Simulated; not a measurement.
Consider the substitution at a C–N bond: `CNBS` + `CCCN` → `CCCNC` + `NBS`.

Computed with an electronic-structure code on PBE0-D4/def2-TZVP structures; ΔE is electronic, products minus reactants. CCSD(T)/CBS adds triple-zeta CCSD(T) − MP2 to the extrapolated MP2 energy (def2 sets, frozen cores). Functionals use def2-TZVPP. HSE06 is defined as in plane-wave codes. Each species was taken in one conformer, which may not be the lowest.

```csv
level,ΔE (kcal/mol)
PBE-D4,-0.5
BLYP-D4,-0.8
PBE0-D4,-0.6
ωB97M-V,-1.0
HSE06,0.0
RPA@PBE/def2-TZVPP,-0.4
HF/def2-TZVPP,0.2
MP2/def2-TZVPP,-1.0
```

**Question.** What does CCSD(T)/CBS give? (An estimate is asked.)

**Answer.** Computed: -0.5 kcal/mol. The listed levels differ from it by 0.0, -0.3, -0.1, -0.5, 0.5, 0.1, 0.7, -0.5 kcal/mol.

Largest T1 diagnostic among the species: 0.012.

The D4 term adds −1.0 kcal/mol with B3LYP and −0.6 kcal/mol with PBE0; it sums over pairs of atoms, weighted by their polarisabilities, and B3LYP, whose exchange is more repulsive, gets the larger term. In def2-TZVPP, CCSD(T) changes the Hartree–Fock value by −0.8 kcal/mol (the triples alone add −0.1 kcal/mol) and MP2 changes it by −1.2 kcal/mol.

B3LYP here is the variant with VWN-RPA as its local correlation; programs differ in this.

CCSD(T)/CBS has its own doubt, a few kJ/mol and more with outer-core shells, so smaller differences from it don't rank the levels.

Wall-clock times of runs on species here (7 to 16 atoms): BLYP-D4/def2-TZVPP single point (4 runs), 1.5 to 2.8 s each; PBE0-D4/def2-TZVPP single point (4 runs), 1.9 to 3.6 s each; PBE0-D4/def2-TZVP relaxation (4 runs), 13 to 25 s each; PBE0-D4/def2-TZVP vibrational analysis (4 runs), 53 s to 2.6 min each. They ran on 2 to 4 threads of various Arm Neoverse and Intel Xeon processors (where recorded). Some hosts were shared, and the program was a development build.
